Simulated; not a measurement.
def2 core potentials replace the inner electrons of Sn.

## football cage [(HSn)11(n-butylSn)O14(OH)6]2+, six-coordinate site (charge 2, multiplicity 1)

Calculation: CAM-B3LYP-D3(BJ)/def2-SVP // PBE-D3(BJ)/def2-SVP.

The HOMO comes out as -13.80 eV and the LUMO is -6.39 eV. The HOMO–LUMO gap is 7.41 eV and the total energy is -4242.5742 Ha.

```xyz
62

Sn     2.3293    -0.1028    -1.3995
Sn     0.7590     2.7361    -0.9107
Sn    -2.5088     2.7855    -1.2829
Sn    -4.1751    -0.0171    -0.8605
Sn    -2.5923    -2.8552    -1.3567
Sn     0.6770    -2.9104    -0.9735
O      1.7091     1.2231     0.1521
O     -0.9911     2.8272     0.2196
O     -3.3072     1.5234     0.2409
O     -3.3555    -1.6092     0.2015
O     -1.0822    -2.9708     0.1417
O      1.6662    -1.4412     0.1142
Sn     1.1169    -0.1310     1.7534
Sn    -1.8200     1.6194     1.8017
Sn    -1.8667    -1.7877     1.7557
O     -0.8656    -0.0866     0.9538
O      0.0729     1.4781     2.8079
O     -2.6790    -0.0835     2.8130
O      0.0826    -1.8253     2.6749
O      1.5215     1.4936    -2.4714
O     -0.7575     2.8507    -2.4088
O     -3.5052     1.3197    -2.3820
O     -3.5460    -1.3338    -2.4167
O     -0.8399    -2.9449    -2.4802
O      1.4758    -1.6511    -2.5075
Sn     0.0388     1.6660    -4.0213
Sn    -2.9394     0.0037    -3.9911
Sn    -0.0091    -1.7444    -4.0602
O     -0.9577    -0.0341    -3.2103
O     -1.8973     1.6180    -4.9694
O     -1.9427    -1.6143    -5.0088
O      0.8639    -0.0385    -5.0527
H      4.0306    -0.1244    -1.5711
H      1.6232     4.2057    -0.7807
H     -3.3432     4.2733    -1.3875
H     -5.8754     0.0079    -0.6889
H     -3.4705    -4.3143    -1.4986
H      1.5006    -4.4049    -0.8804
H     -2.5270     2.8586     2.7582
H     -2.6134    -3.0125     2.7002
H      0.4781     2.1922     3.3364
H     -3.4846    -0.0759     3.3654
H      0.2218    -2.1082     3.5993
H      0.7499     2.9025    -4.9761
H     -4.3789     0.0374    -4.9252
H      0.6662    -2.9739    -5.0498
H     -2.2468     2.2330    -5.6423
H     -2.3132    -2.2088    -5.6890
H      1.5992    -0.0414    -5.6952
C      2.9359    -0.1386     2.9251
C      2.7032    -0.2891     4.4284
C      4.0066    -0.2166     5.2478
C      4.7141     1.1386     5.1965
H      3.5390    -0.9676     2.5018
H      3.4283     0.8178     2.6574
H      2.0031     0.4974     4.7895
H      2.2076    -1.2627     4.6358
H      3.7556    -0.4640     6.3008
H      4.6946    -1.0204     4.9049
H      5.6034     1.1449     5.8564
H      5.0712     1.3936     4.1774
H      4.0460     1.9577     5.5372
```
Charge +2, spin multiplicity 1.
